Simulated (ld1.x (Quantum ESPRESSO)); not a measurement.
**PW91 PAW dataset for Pd, fully relativistic all-electron reference.**

```
Element                 : Pd (Z = 46)
Generator               : ld1.x (Quantum ESPRESSO) 7.5
Type                    : PAW
Functional              : PW91
Relativity              : fully relativistic
Frozen core             : [Ar] 3d10 4s2
Valence charge          : 16
Reference configuration : 4p6 4d9 5s1 5p0
Partial waves           : 5s (bound): rcut 2.15, rcutus 2.85 bohr; 5s channel at 1.5 Ry: rcut 2.15, rcutus 2.85 bohr; 4p (bound): rcut 1.40, rcutus 1.60 bohr; 5p (bound, empty): rcut 1.40, rcutus 1.60 bohr; 4d (bound): rcut 1.30, rcutus 1.80 bohr; 4d channel at 3.65 Ry: rcut 1.30, rcutus 1.80 bohr
Local potential         : all-electron potential smoothed inside 1.55 bohr (lloc = -1)
Core correction         : Bessel-smoothed model core inside 0.90 bohr
Augmentation charge     : PSQ, radius 1.25 bohr
```

Open shells are filled in proportion to 2j + 1 (rel_dist='average').

All-electron outer shells of the reference configuration (PW91, scalar-relativistic, ld1.x):

```json
{"shell": "3d", "level (eV)": "-329.24", "outermost node (bohr)": "–", "outermost maximum (bohr)": "0.28"}
{"shell": "4s", "level (eV)": "-88.78", "outermost node (bohr)": "0.45", "outermost maximum (bohr)": "0.85"}
{"shell": "4p", "level (eV)": "-54.53", "outermost node (bohr)": "0.46", "outermost maximum (bohr)": "0.91"}
{"shell": "4d", "level (eV)": "-6.75", "outermost node (bohr)": "0.45", "outermost maximum (bohr)": "1.09"}
{"shell": "5s", "level (eV)": "-4.41", "outermost node (bohr)": "1.15", "outermost maximum (bohr)": "2.58"}
{"shell": "5p", "level (eV)": "-0.85", "outermost node (bohr)": "1.30", "outermost maximum (bohr)": "3.84"}
```

Is a potential produced?

No. ld1.x (Quantum ESPRESSO) 7.5 stopped with "new_paw_hamiltonian: negative rho": the spherical valence density built from the smooth waves and the augmentation charge turned negative at some radius.

Cost: the calculation behind this lasted 0.24 s of wall time on one thread (processor not recorded).
